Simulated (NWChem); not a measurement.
```csv
,SMILES,formula,geometry optimised at
A,B[AsH2],BAsH4,PBE0/def2-SVP
B,OB(O)[SiH3],BSiH5O2,PBE0/def2-SVP
C,OB(I)I,BHOI2,PBE-D3(BJ)/def2-SVP
D,[Cl][Ga]([Cl])[NH2],GaNH2Cl2,PBE0/def2-SVP
```

Question: Rank by dipole moment, lowest first, as NWChem gives it at PBE/def2-TZVP; def2 core potentials past Kr. Flexible species stand in one conformer each, which need not be the lowest.

Answer: A (0.51 D), C (1.58 D), D (2.71 D), B (3.36 D)
